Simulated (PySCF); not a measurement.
# Trend along the sixth-period p block: MSe molecules

PBE0 with triple-zeta basis sets in PySCF, for the lowest determinant that a PBE0 search found; no spin–orbit coupling. De refers to high-spin ground-configuration atoms. A positive dipole means M(−)Se(+).

| M | basis | state (unpaired electrons) | Re (Å) | ωe (cm⁻¹) | De (eV) | μ (D) |
| --- | --- | --- | --- | --- | --- | --- |
| Tl | def2-TZVPP | doublet (π ↑) | 2.710 | 174 | 2.88 | -3.67 |
| Pb | def2-TZVPP | singlet (closed shell) | 2.402 | 294 | 4.30 | -3.92 |
| Bi | x2c-TZVPPall | doublet (π ↑) | 2.405 | 297 | 2.93 | -2.64 |
| At | def2-TZVPP | doublet (π ↑) | 2.532 | 247 | 2.18 | -1.12 |

The shortest bond is that of PbSe (2.402 Å), the longest that of TlSe (2.710 Å). PbSe is bound most strongly (4.30 eV) and AtSe least (2.18 eV).

The rows differ in basis set, which adds steps of its own.

Relativity is treated differently too: Tl scalar-relativistic core potentials; Pb scalar-relativistic core potentials; Bi spin-free X2C; At scalar-relativistic core potentials.

The state changes along the series, so neighbouring rows are not always alike in their bonding.

Spin–orbit coupling is left out, which matters for elements this heavy, above all for dissociation energies. States were picked by a PBE0 search and need not be the measured ground states.
